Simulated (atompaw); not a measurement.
**Pseudopotential generation for Po: PAW (atompaw), PBE, scalar-relativistic.**

| Quantity | Value |
| --- | --- |
| Element | polonium |
| Generator | atompaw 4.2.0.5 |
| Type | PAW |
| Functional | PBE |
| Relativity | scalar-relativistic |
| Frozen core | [Kr] 4d10 4f14 5s2 |
| Valence charge | 22 |
| Reference configuration | 5p6 5d10 6s2 6p4 |
| Partial waves | 6s (bound): rc 1.95 bohr; 6s channel at 2.1 Ry: rc 1.95 bohr; 5p (bound): rc 1.30 bohr; 6p (bound): rc 1.50 bohr; 5d (bound): rc 1.25 bohr; 5d channel at -0.1 Ry: rc 1.95 bohr |
| Local potential | vpsmatchnc scheme with l = 3 at 0 Ry, radius 1.70 bohr |
| Core correction | smooth core density matched at 1.40 bohr |
| Augmentation charge | besselshape compensation charge, radius 1.70 bohr; PAW radius 1.95 bohr; waves and projectors: custom polynom2 7 10 vanderbiltortho |

All-electron outer shells of the reference configuration (PBE, scalar-relativistic, ld1.x):

```csv
shell,level (eV),outermost node (bohr),outermost maximum (bohr)
4f,-173.13,–,0.34
5s,-171.91,0.43,0.76
5p,-106.19,0.47,0.83
5d,-33.23,0.50,0.99
6s,-16.91,0.96,1.79
6p,-5.62,1.11,2.30
```

Task: Is a potential produced?

Result: No. atompaw 4.2.0.5 stopped with "atompaw: The overlap operator has at least one negative eigenvalue!": the overlap operator built from these waves and projectors is not positive definite.

Time and hardware: the atompaw run behind this lasted 9.1 s of wall time on one thread (processor not recorded).
